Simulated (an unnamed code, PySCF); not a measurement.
Gas-phase reaction R1 → P1, each structure at its B3LYP-D3(BJ)/def2-TZVP stationary point, reached from a drawn start; harmonic modes at that level show minima.
R1, BClH6OSn (SMILES B[O][SnH3].Cl) (charge 0, multiplicity 1):
```xyz
10

O      0.47989     0.08567    -0.04616
Sn    -1.50174    -0.12320     0.31968
H     -1.67541    -1.78127     0.65020
H     -2.23246     0.38434    -1.12849
H     -1.80119     0.89479     1.65267
B      1.36350     0.85780     0.61171
H      1.01117     1.53461     1.53992
H      2.50218     0.84797     0.24436
H      0.91826    -0.93359    -1.41522
Cl     0.93600    -1.76723    -2.42876
```
P1, BClH6OSn (SMILES B[O][SnH3].Cl) (charge 0, multiplicity 1):
| atom | x (Å) | y (Å) | z (Å) |
|---|---|---|---|
| O | 0.4451 | 0.0705 | 0.0000 |
| Sn | -1.5707 | -0.1393 | 0.0000 |
| H | -1.7630 | -1.8255 | 0.0000 |
| H | -2.0884 | 0.6363 | -1.4249 |
| H | -2.0884 | 0.6363 | 1.4249 |
| B | 1.1064 | 1.2430 | 0.0000 |
| H | 0.5028 | 2.2835 | 0.0000 |
| H | 2.3020 | 1.2190 | 0.0000 |
| H | 1.3319 | -1.4536 | 0.0000 |
| Cl | 1.8223 | -2.6701 | 0.0000 |

P less R. No zero-point or thermal terms; no spin–orbit coupling. One arrangement of each flexible species, with no search for the lowest. No counterpoise correction.

Frozen-core correlation throughout. In cc and def2 sets filled d and f shells under p-block atoms count as core. CBS: X⁻³ extrapolation of the correlation energy, Hartree–Fock from the larger set.

Programs: the unnamed code with Gaussian orbitals; PySCF for the D3/D4 terms. Each number belongs to the level named beside it. Elements past Kr take the def2 small-core potentials, without spin–orbit coupling.

PBE/def2-TZVPPD gives 0.5 kJ/mol for the reaction energy.

Q: How do the other levels lie against it? Give each less PBE: PBE-D3(BJ)/def2-TZVPPD, r2SCAN/def2-TZVPPD, B3LYP/def2-TZVPPD, wB97M-V/def2-TZVPPD, B2PLYP/def2-TZVPPD, MP2/CBS(def2-TZVPPD, def2-QZVPPD), MP2/CBS(def2-TZVPPD, def2-QZVPPD) + ΔCCSD(T)/def2-TZVPPD.

A: PBE-D3(BJ)/def2-TZVPPD 0.2; r2SCAN/def2-TZVPPD 0.1; B3LYP/def2-TZVPPD -0.3; wB97M-V/def2-TZVPPD 0.0; B2PLYP/def2-TZVPPD -0.3; MP2/CBS(def2-TZVPPD, def2-QZVPPD) -0.1; MP2/CBS(def2-TZVPPD, def2-QZVPPD) + ΔCCSD(T)/def2-TZVPPD -0.2 kJ/mol. 2 of 7 lie above PBE; the widest gap is to B3LYP/def2-TZVPPD.
